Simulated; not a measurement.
P V, configuration [He] 2s1 2p6 3s1 3p1 (not the ground configuration). All-electron calculation, scalar-relativistic Kohn-Sham, PBE, spin-polarised, spherical densities, finite nucleus; open shells are filled with parallel spins first; Fermi nuclear charge, rms radius 3.1889 fm. Program: a radial shooting solver on a logarithmic mesh with Libxc functionals.

Local quantities along the radius. ELF = 1/(1 + alpha^2) is the electron localisation function; alpha = (tau - tau_W)/tau_unif compares the Pauli kinetic energy density with that of the uniform gas (summed over spins); -r V(r) is the screened charge that the Kohn-Sham potential of spin up presents (atomic units). tau is taken from the large components.

r (bohr)	ELF	alpha	-r V(r)
0.005348	1.000	0.01137	14.83
0.006029	1.000	0.01165	14.80
0.006798	1.000	0.01197	14.77
0.007665	1.000	0.01237	14.74
0.008642	1.000	0.01284	14.70
0.009666	1.000	0.01336	14.66
0.0109	1.000	0.01402	14.61
0.01229	1.000	0.01481	14.56
0.01385	1.000	0.01577	14.50
0.01562	1.000	0.01693	14.43
0.01761	1.000	0.01835	14.35
0.0197	1.000	0.01996	14.27
0.02221	1.000	0.02211	14.18
0.02504	0.999	0.02481	14.07
0.02824	0.999	0.02826	13.95
0.03184	0.999	0.03272	13.81
0.0359	0.999	0.03861	13.67
0.04015	0.998	0.04590	13.51
0.04527	0.997	0.05648	13.34
0.05104	0.995	0.07127	13.14
0.05755	0.992	0.09243	12.93
0.06489	0.985	0.1234	12.70
0.07258	0.973	0.1661	12.46
0.08183	0.948	0.2350	12.20
0.09226	0.896	0.3412	11.91
0.104	0.798	0.5038	11.61
0.1173	0.644	0.7434	11.28
0.1322	0.469	1.064	10.94
0.1479	0.339	1.395	10.60
0.1668	0.265	1.664	10.21
0.188	0.256	1.707	9.825
0.212	0.305	1.510	9.451
0.239	0.408	1.205	9.086
0.2695	0.539	0.9253	8.712
0.3015	0.650	0.7345	8.353
0.3399	0.734	0.6025	7.964
0.3832	0.782	0.5276	7.579
0.4321	0.802	0.4961	7.205
0.4872	0.797	0.5044	6.848
0.5449	0.763	0.5574	6.534
0.6144	0.672	0.6980	6.219
0.6927	0.493	1.014	5.934
0.781	0.270	1.643	5.685
0.8806	0.142	2.462	5.452
0.9929	0.133	2.555	5.237
1.111	0.247	1.744	5.175
1.252	0.533	0.9369	5.158
1.412	0.766	0.5528	5.094
1.592	0.849	0.4214	4.986
1.795	0.855	0.4119	4.841
2.024	0.810	0.4839	4.692
2.263	0.712	0.6367	4.584
2.552	0.522	0.9568	4.524
2.877	0.278	1.611	4.493
3.244	0.096	3.065	4.435
3.658	0.022	6.664	4.336
4.124	0.004	16.77	4.228
4.613	0.000	45.83	4.144
5.201	0.000	159.1	4.080

On this mesh the ELF has minima near r = 0.19, 0.99 bohr, which separate the shells, and maxima near 0.43 (0.80), 1.8 (0.85).

Self-consistent cycle (total energy in hartree, residual of the potential): 1: -329.334034, 6e+00; 2: -330.334176, 3e+00; 3: -330.963569, 1e-01; 4: -330.965577, 9e-02; 5: -330.966130, 2e-02; 6: -330.966150, 5e-04; 7: -330.966151, 6e-05; 8: -330.966151, 2e-05; 9: -330.966151, 2e-05; 10: -330.966151, 2e-06; 11: -330.966151, 2e-06; 12: -330.966151, 4e-07; 13: -330.966151, 5e-07; 14: -330.966151, 7e-07; 15: -330.966151, 8e-08; 16: -330.966151, 6e-08; 17: -330.966151, 1e-08; 18: -330.966151, 5e-10.

The calculation behind this needed 0.17 s (wall time) on one thread (processor not recorded).
